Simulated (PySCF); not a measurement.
Identify the compound

The spectra below were simulated for a compound C4H12O2Si2.

$^{1}$H NMR (400 MHz, computed): δ 5.26 (m, 1H), 4.70 (s, 3H), 4.27 (m, 1H), 4.00 (m, 1H), 3.93 (m, 1H), 3.76 (m, 1H), 1.07 (m, 1H), 1.00 (m, 1H), 0.94 (m, 1H), 0.53 (m, 1H).

$^{13}$C{$^{1}$H} NMR (computed): δ 97.1 (CH), 57.5 (CH2), 16.7 (CH2), 9.4 (CH2).

PySCF 2.14 calculation with geometry: PBE0-D3(BJ)/def2-SVP and GIAO B97-2/pcSseg-1 shieldings; averaged over atoms made equivalent by symmetry, fast rotation or ring inversion, non-relativistic Hamiltonian, in vacuum, single conformer.

δ = σ(ref) − σ, references computed at the same level: $^{1}$H, $^{13}$C against TMS.

What is the structure?

Answers


- Rings plus π bonds: 1 (1 ring in the answer).
- 4 carbon signals for 4 carbons: no two carbons are equivalent.
- Carbon types of the structure: 1 × CH, 3 × CH2, leaving 5 H on heteroatoms.
- δC 97.1: sp3 carbon bearing two oxygens; 2 electronegative neighbours deshield it.
- δC 57.5: sp3 CH2 bonded to O; the inductive effect lowers its shielding.
- δC 16.7, 9.4: sp3 CH2 bonded to Si.
- δH 5.26: hydrogen on an sp3 carbon bearing two oxygens; its carbon carries O, which withdraws density.
- δH 4.70: hydrogen on a silicon bonded to O.
- δH 4.27, 3.93: hydrogen on a silicon bonded to 2 C, in a 6-membered ring.
- δH 4.00, 3.76: hydrogen on an sp3 CH2 bonded to O; its carbon carries O, which withdraws density.

The compound is `[SiH2]1C[C@@H](O[SiH3])OCC1`.

This is the structure that produced the data.

Shifts are as computed. Against solution values, carbons near 30 ppm lie about +1 ppm off and those near 130 ppm about +2 ppm. Of 1211 compounds with measured shifts, 218 miss one by over three times the rms of a fit or turn the order of signals round; such compounds aren't used in these exercises. No couplings were computed; multiplicities are counted from neighbouring protons, with m where these are inequivalent, close in shift, in a saturated or five-membered ring or joined by F or P, and br s for small geminal =CH2 splittings.

The B97-2/pcSseg-1 NMR shielding run behind this (20 atoms in its input) took 68 s of wall time on one thread of Arm Neoverse N1, with a peak memory of 0.99 GiB. The host was shared with other jobs.
